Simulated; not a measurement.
Consider the redistribution: `B[Si](Cl)(Cl)Cl` + `OC[SiH](O)F` → `O[Si](Cl)(Cl)Cl` + `BC[SiH](O)F`.

Calculated with an electronic-structure code (gas phase, PBE0-D4/def2-TZVP geometries, no zero-point term in ΔE). CCSD(T)/CBS adds triple-zeta CCSD(T) − MP2 to the extrapolated MP2 energy (def2 sets, frozen cores). Functionals use def2-TZVPP. B3LYP here is the variant with VWN-RPA as its local correlation; programs differ in this. HSE06 is defined as in plane-wave codes. One conformer a species, not always the lowest.

| level | ΔE (eV) | difference from CCSD(T)/CBS |
| --- | --- | --- |
| LDA (SPW92) | -2.61 | 0.07 |
| PBE-D4 | -2.47 | 0.21 |
| revPBE-D4 | -2.45 | 0.23 |
| BLYP-D4 | -2.49 | 0.19 |
| r2SCAN-D4 | -2.69 | -0.01 |
| B97M-V | -2.72 | -0.04 |
| PBE0-D4 | -2.58 | 0.10 |
| B3LYP-D4 | -2.58 | 0.10 |
| r2SCAN0-D4 | -2.74 | -0.06 |
| HSE06-D4 | -2.57 | 0.11 |
| BHLYP-D4 | -2.68 | 0.00 |
| CAM-B3LYP-D4 | -2.65 | 0.03 |
| ωB97X-V | -2.59 | 0.09 |
| ωB97M-V | -2.70 | -0.02 |
| PBE-QIDH | -2.72 | -0.04 |
| revPBE | -2.41 | 0.27 |
| BLYP | -2.47 | 0.21 |
| r2SCAN | -2.69 | -0.01 |
| PBE0 | -2.57 | 0.11 |
| B3LYP | -2.57 | 0.11 |
| r2SCANh | -2.71 | -0.03 |
| r2SCAN0 | -2.74 | -0.06 |
| HSE06 | -2.57 | 0.11 |
| BHLYP | -2.67 | 0.01 |
| CAM-B3LYP | -2.65 | 0.03 |
| LC-ωPBE | -2.64 | 0.04 |
| RPA@PBE/def2-TZVPP | -2.52 | 0.16 |
| HF/def2-SVP | -2.46 | 0.22 |
| MP2/def2-SVP | -2.62 | 0.06 |
| CCSD/def2-SVP | -2.45 | 0.23 |
| CCSD(T)/def2-SVP | -2.44 | 0.24 |
| MP2/def2-TZVPP | -2.81 | -0.13 |
| SCS-MP2/def2-TZVPP | -2.71 | -0.03 |
| CCSD(T)/def2-TZVPP | -2.65 | 0.03 |
| HF/def2-QZVPP | -2.69 | -0.01 |
| MP2/def2-QZVPP | -2.83 | -0.15 |
| SCS-MP2/def2-QZVPP | -2.73 | -0.05 |
| HF/CBS(def2) | -2.70 | -0.02 |
| MP2/CBS(def2) | -2.83 | -0.15 |
| CCSD/CBS(def2) | -2.68 | 0.00 |
| CCSD(T)/CBS | -2.68 | 0 |

Largest T1 diagnostic among the species: 0.012.

From BLYP to BHLYP (50 % exact exchange), in def2-TZVPP and without D4, ΔE moves by −0.21 eV. At CCSD(T), def2-SVP lies +0.24 eV from the extrapolated value and def2-TZVPP +0.03 eV. Leaving LDA and LC-ωPBE aside and taking each functional with its dispersion term where it has one, the values spread over 0.29 eV, from r2SCAN0-D4 to revPBE-D4. LDA lies −0.15 eV from PBE without D4.

CCSD(T)/CBS has its own doubt, a few kJ/mol and more with outer-core shells, so smaller differences from it don't rank the levels.

Wall times of runs on species here (6 to 11 atoms): revPBE-D4/def2-TZVPP single point (4 runs), 1.2 to 3.2 s each on 2 to 4 threads; BHLYP-D4/def2-TZVPP single point (4 runs), 1.9 to 6 s each on 2 to 4 threads; CCSD(T)/def2-SVP single point (4 runs), 1.4 to 4.7 s each on 2 to 4 threads; HSE06-D4/def2-TZVPP single point, 6.5 s on 2 threads; wB97M-V/def2-TZVPP single point (4 runs), 6.5 to 20 s each on 2 to 4 threads; CCSD(T)/def2-TZVPP single point (4 runs), 36 s to 2.6 min each on 2 to 4 threads. They ran on Arm Neoverse V1 or Intel Xeon Platinum 8581C (where recorded). Some hosts were shared, and the program was a development build.
